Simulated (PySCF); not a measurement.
Isomers of C5H4FN. Theory: PBE0-D3(BJ)/def2-SVP geometry optimisation, gas phase (PySCF 2.14.0). Energies are electronic, without zero-point or thermal terms, for one conformer each. No frequencies were run at this level. Point groups hold within 0.08 Å.

Question: Rank from lowest to highest electronic energy at this level (kcal/mol).
A. `N#C[C@]1(F)C=CC1`
B. `Fc1cccnc1` (3-fluoropyridine)
C. `N#C[C@H]1CC=C1F`

Answer: B (0.0), C (45.1), A (51.5).

As drawn, the lowest has an aromatic ring, which the highest lacks; the highest has a four-membered ring, a C≡N group and a C=C bond outside aromatic rings, which the lowest lacks.

| SMILES | E (Eh) | E rel (kcal/mol) | dipole (D) | point group | A, B, C (MHz) |
| --- | --- | --- | --- | --- | --- |
| Fc1cccnc1 | -346.88810 | 0.0 | 1.98 | Cs | 5869, 2644, 1823 |
| N#C[C@H]1CC=C1F | -346.81619 | 45.1 | 4.03 | C1 | 4305, 2327, 1643 |
| N#C[C@]1(F)C=CC1 | -346.80610 | 51.5 | 3.92 | – | 4464, 2421, 2042 |

Timing: 3 timed runs behind this (PBE0-D3(BJ)/def2-SVP geometry optimisation; inputs of 11 atoms) took 24 to 46 s of wall time each, on one thread of Intel Xeon Platinum 8581C (where recorded). Some hosts were shared with other jobs.
